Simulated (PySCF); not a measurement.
GeIMe3: computed shieldings and shifts

GeIMe3, C3H9GeI.

Bonds: Ge1-I2 2.552 Å, Ge1-C3 1.947 Å, Ge1-C7 1.947 Å, Ge1-C11 1.947 Å. C3 carries H4, H5, H6; C7 carries H8, H9, H10; C11 carries H12, H13, H14.

GIAO calculations in PySCF 2.14.0 with density-fitted response routines on the PBE0-D3(BJ)/def2-SVP structure: isolated species, scalar relativity only through the core potential, equivalent atoms averaged; basis pcSseg-1 (pcSseg-2 on Ge, def2-TZVP on I).

Q: Give the isotropic shieldings (ppm) with B3LYP, PBE, PBE0.

A: 
```json
{"atoms": "Ge1", "environment": "germanium bonded to 3 C, I", "B3LYP": "1170", "PBE": "1146", "PBE0": "1224"}
{"atoms": "C3/C7/C11", "environment": "carbon bonded to Ge, 3 H", "B3LYP": "170.1", "PBE": "170.2", "PBE0": "176.3"}
{"atoms": "H4/H5/H6/H8/H9/H10/H12/H13/H14", "environment": "hydrogen on a carbon bonded to Ge", "B3LYP": "30.67", "PBE": "30.45", "PBE0": "30.57"}
{"atoms": "HOMO–LUMO gap (eV)", "environment": "–", "B3LYP": "6.48", "PBE": "4.97", "PBE0": "6.98"}
```

Q: And the chemical shifts, against references computed in the same way?

A: 
```csv
atoms,"nucleus, reference",B3LYP,PBE,PBE0
C3/C7/C11,"¹³C, TMS",9.2,9.9,8.1
H4/H5/H6/H8/H9/H10/H12/H13/H14,"¹H, TMS",0.71,0.74,0.70
```

Q: Which part of the shielding of Ge1 depends on the functional?

A: Diamagnetic: B3LYP 2760, PBE 2760, PBE0 2760 ppm; paramagnetic: B3LYP -1589, PBE -1614, PBE0 -1536 ppm. The diamagnetic part, set mainly by inner electrons, hardly moves; the paramagnetic part goes with low-lying magnetically allowed excitations and carries the spread.

I is described by an effective core potential, so it has no shielding of its own here; spin–orbit effects on the atoms bonded to it, which can be large, are absent, and the values of these neighbours are rough. Relativistic effects, spin–orbit coupling among them, are left out; they matter for Ge and for the light atoms bonded to it.

Time and hardware: 3 timed runs behind this (inputs of 14 atoms) took 93 s to 2.3 min of wall time each, on one thread of Intel Xeon at 2.5 GHz. The hosts were shared with other jobs.
